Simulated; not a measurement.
All-electron atom: Rh41+ in [He] 2s2. All-electron calculation, scalar-relativistic Kohn-Sham, PBE, spin-unpolarised, spherical densities, finite nucleus; Fermi nuclear charge, rms radius 4.4945 fm. Program: a radial shooting solver on a logarithmic mesh with Libxc functionals.

Local quantities along the radius. ELF = 1/(1 + alpha^2) is the electron localisation function; alpha = (tau - tau_W)/tau_unif compares the Pauli kinetic energy density with that of the uniform gas. tau is taken from the large components.

```
   r/bohr * ELF (the largest magnitude, 1, reaches the edge; | marks zero)
 0.001115 |                                                      *
 0.001384 |                                                      *
 0.001717 |                                                      *
 0.002131 |                                                      *
 0.002645 |                                                      *
 0.003256 |                                                      *
 0.004042 |                                                      *
 0.005016 |                                                      *
 0.006225 |                                                      *
 0.007726 |                                                      *
 0.009589 |                                                      *
   0.0119 |                                                      *
  0.01477 |                                                      *
  0.01833 |                                                      *
  0.02257 |                                                      *
  0.02801 |                                                      *
  0.03477 |                                                    *
  0.04315 |                                  *
  0.05355 |      *
  0.06646 |  *
  0.08249 |          *
   0.1024 |                                              *
   0.1271 |                                                      *
   0.1564 |                                                      *
   0.1942 |                                                      *
    0.241 |                                                      *
   0.2991 |                                                      *
   0.3712 |                                                      *
   0.4606 |                                                      *
```

On this mesh the ELF has minima near r = 0.066 bohr, which separate the shells.

Self-consistent cycle (total energy in hartree, residual of the potential): 1: -2533.465760, 4e+01; 2: -2533.703160, 3e+01; 3: -2533.824789, 6e-02; 4: -2533.825391, 7e-03; 5: -2533.825346, 2e-04; 6: -2533.825346, 5e-05; 7: -2533.825346, 3e-05; 8: -2533.825346, 3e-06; 9: -2533.825346, 4e-07; 10: -2533.825346, 2e-07; 11: -2533.825346, 4e-08; 12: -2533.825346, 2e-08; 13: -2533.825346, 1e-09.

Cost: the run behind this took 0.04 s of wall time on one thread of Arm Neoverse V2. The host was shared, so the time is rough.
